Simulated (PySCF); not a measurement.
CH$_{3}$Cd (SMILES [CH3][Cd]), doublet, geometry from GFN2-xTB (such geometries of metal compounds can be far from the true shape) (the spin is typed, not shown lowest) (core potentials on Cd).

Here is a job for PySCF.
```python
from pyscf import gto, scf, dft

mol = gto.M(
    atom='''
Cd   -0.284542   -0.180196   -0.224558
C     1.437858    0.910574    1.134743
H     2.000201    0.137968    1.655324
H     0.943465    1.570745    1.844606
H     2.087197    1.477259    0.470377
''',
    basis='def2-sv(p)',
    ecp={'Cd': 'def2-sv(p)'},
    charge=0,
    spin=1,
    verbose=4,
)

mf = dft.UKS(mol)
mf.xc = 'lda,vwn'
mf.kernel()
mf.analyze()
```

Question: What does this run give for the HOMO energy, total energy, dipole moment, nuclear repulsion energy, <S^2>, number of basis functions?

Answer: 
| Item | Value |
|---|---|
| HOMO energy | -4.40 eV |
| total energy | -206.8717 Eh |
| dipole moment | 0.26 D |
| nuclear repulsion energy | 46.2250 Eh |
| <S^2> | 0.753 |
| number of basis functions | 44 |

These values belong to the state on which the SCF converged, which isn't shown to be the lowest.
